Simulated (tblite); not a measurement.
Species: C₅H₁₁FS (charge +1 and doublet state).
SMILES with atom numbers: `[CH3:1][CH2:2][S+:3][CH2:4][CH2:5][CH2:6][F:7]` (hydrogens: H8, H9, H10 on C1; H11, H12 on C2; H13, H14 on C4; H15, H16 on C5; H17, H18 on C6)

A start from a force field or distance geometry was refined with GFN2-xTB geometry optimisation, gas phase (tblite 0.8.0). Values at the start:

| coordinate | start |
| --- | --- |
| C1–C2 | 1.513 Å |
| C1–H8 | 1.100 Å |
| C2–S3 | 1.811 Å |
| C2–H11 | 1.102 Å |
| S3–C4 | 1.842 Å |
| C4–C5 | 1.539 Å |
| C4–H13 | 1.086 Å |
| C5–C6 | 1.524 Å |
| C5–H15 | 1.085 Å |
| C6–F7 | 1.365 Å |
| C6–H17 | 1.095 Å |
| C1–C2–S3 | 114.0° |
| C2–S3–C4 | 101.2° |
| S3–C4–C5 | 111.8° |
| C4–C5–C6 | 109.8° |
| C5–C6–F7 | 108.8° |
| C1–C2–S3–C4 | -65° |
| C2–S3–C4–C5 | -67° |
| S3–C4–C5–C6 | -174° |
| C4–C5–C6–F7 | -62° |

Task: How do these coordinates change at the GFN2-xTB level?

Result: 
| coordinate | GFN2-xTB (Å or °) | change |
| --- | --- | --- |
| S3–C4 | 1.793 | -0.049 |
| C1–H8 | 1.088 | -0.012 |
| C2–H11 | 1.094 | -0.008 |
| C6–F7 | 1.369 | +0.004 |
| C4–H13 | 1.090 | +0.004 |
| C5–H15 | 1.089 | +0.004 |
| C1–C2 | 1.509 | -0.004 |
| C4–C5 | 1.542 | +0.003 |
| C2–S3 | 1.808 | -0.003 |
| C6–H17 | 1.095 | 0.000 |
| C5–C6 | 1.524 | 0.000 |
| C1–C2–S3 | 118.2 | +4.2 |
| C2–S3–C4 | 105.0 | +3.8 |
| C4–C5–C6 | 108.9 | -0.9 |
| S3–C4–C5 | 111.5 | -0.3 |
| C5–C6–F7 | 108.6 | -0.2 |
| C1–C2–S3–C4 | -23 | +42 |
| S3–C4–C5–C6 | 165 | -21 |
| C2–S3–C4–C5 | -78 | -11 |
| C4–C5–C6–F7 | -64 | -2 |

The energy falls by 0.118 eV over 128 L-BFGS steps, the largest force on an atom goes from 1.00 to 0.009 eV/Å, and the atoms move by 0.525 Å rms after alignment. The bond that changes most is S3–C4 (ends: sulfur bonded to 2 C; carbon bonded to C, S and 2 H), which shortens by 0.049 Å. Bonds longer at the end by more than 0.005 Å: 2 of 17; shorter: 6. Among the dihedrals that turn most is C1–C2–S3–C4, from -65° to -23°. Rotational constants go from 3439, 1041, 893.8 to 3151, 1253, 982.4 MHz.

Time: 1.2 s of wall time. Hardware: an Arm Neoverse N1 with one thread, shared host with 64 logical CPUs at a one-minute load of 13.

Its GFN2-xTB frequencies are all real (lowest 38 cm⁻¹).

One conformer stands for the species.

All values are computed, not measured.
